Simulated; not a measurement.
Species: Be. Configuration: [He] 2s2.

All-electron calculation, Dirac Kohn-Sham, BLYP, spin-unpolarised, spherical densities, point nucleus. Program: a radial shooting solver on a logarithmic mesh with Libxc functionals.

Energy parts (eV):
part                    energy
total                 -399.040
kinetic                397.528
electron-nucleus      -917.059
Hartree                195.430
exchange-correlation   -74.939

Orbitals (lengths in bohr, moments of r in powers of bohr; r(max) is where P^2 peaks):
orbital  occ.  eigenvalue (eV)  r(max)   <r^2>  small-component weight
1s1/2       2        -106.5834  0.2657  0.2419                1.79e-04
2s1/2       2          -5.4681   2.014   8.191                1.54e-05
2p1/2       0          -1.9287   2.250   13.68                9.67e-06
2p3/2       0          -1.9278   2.251   13.69                9.67e-06

The highest occupied level is 2s1/2 at -5.468 eV. The density falls to 0.001 e/bohr^3 at r = 4.13 bohr. For comparison, the ionisation energy in NIST's Atomic Spectra Database is 9.323 eV (measured). In exact Kohn-Sham theory the highest level is minus the ionisation energy, but local and semilocal functionals leave it too shallow, through self-interaction and a potential that decays too fast; potentials with the right tail come closer. Summed over all electrons, <r^2> = 16.87 bohr^2, which gives a Langevin (diamagnetic) susceptibility term of -13.4 x 10^-6 cm^3/mol.

Timing: the calculation behind this took 0.04 s on one thread of AMD EPYC 7R43. The host was shared, so the time is rough.
